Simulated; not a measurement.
Results of a calculation; reference values are marked as such.
Species: the neptunium ion Np12+. Configuration: [Hg] 6p1. Code: a radial shooting solver on a logarithmic mesh with Libxc functionals. Model: scalar-relativistic Kohn-Sham, PBE, spin-unpolarised, spherical densities, finite nucleus; Fermi nuclear charge, rms radius 5.7436 fm.

Normalised radial functions P(r) = r R(r), r in bohr:

r              5s       5p       6p
0.001097   0.1641   0.0066   0.0035
0.00169    0.2100   0.0131   0.0069
0.002603   0.2573   0.0258   0.0136
0.003977   0.2923   0.0497   0.0262
0.006127   0.2911   0.0942   0.0496
0.009437   0.2135   0.1698   0.0894
0.01442    0.0273   0.2778   0.1462
0.02221   -0.2525   0.3912   0.2057
0.03421   -0.4453   0.3974   0.2083
0.05228   -0.2370   0.1308   0.0668
0.08053    0.3971  -0.3889  -0.2065
0.124      0.5475  -0.5211  -0.2681
0.1895    -0.4460   0.2923   0.1687
0.292     -0.7488   0.7909   0.3857
0.4497     0.8627  -0.4729  -0.3379
0.6872     1.4574  -1.4256  -0.4831
1.059      0.5130  -0.7279   0.6702
1.63       0.0419  -0.0971   0.9359
2.491      0.0005  -0.0024   0.2462
3.838      0.0000  0.0000   0.0095

5s: eigenvalue -512.29 eV, 4 radial nodes at r = 0.0151, 0.0624, 0.162, 0.367 bohr, <r> = 0.649 bohr, 90 % of the charge inside 0.913 bohr. 5p: eigenvalue -402.56 eV, 3 radial nodes at r = 0.0588, 0.168, 0.398 bohr, <r> = 0.725 bohr, 90 % of the charge inside 1.03 bohr. 6p: eigenvalue -177.19 eV, 4 radial nodes at r = 0.0586, 0.166, 0.380, 0.841 bohr, <r> = 1.44 bohr, 90 % of the charge inside 2.00 bohr.

Run time: the run behind this needed 0.15 s of wall time on one thread (processor not recorded).
